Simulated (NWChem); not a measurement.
Species: GaH5O2; SMILES of its parts O.[OH][GaH2]

```xyz
8

Ga     0.2742     0.5041    -0.0001
H      0.7511     1.0466    -1.4008
H      0.8250     0.8213     1.4424
O     -1.5078    -0.1068     0.0678
H     -2.0280     0.1126    -0.7261
O      0.4763    -1.6513    -0.0775
H     -0.5325    -1.5323    -0.0289
H      0.7347    -2.0104     0.7939
```
Atoms are numbered in this order, from 1.

Computed with NWChem. Pople sets run with spherical d functions. Structure relaxed at the PBE-D3(BJ)/def2-SVP level. Total energies compare along this basis series because the functional is fixed.

```tsv
level	basis functions	energy (Ha)	highest occupied level (eV)	orbital gap (eV)	dipole (D)
PBE/3-21G	50	-2067.5627	-5.81	5.44	1.63
PBE/6-31G*	70	-2077.5762	…	5.56	…
PBE/6-311G**	110	-2077.8900	-6.49	5.55	1.29
```

Some entries are withheld; supply them.


- PBE/6-31G*, highest occupied level (eV): -6.28
- PBE/6-31G*, dipole (D): 1.36
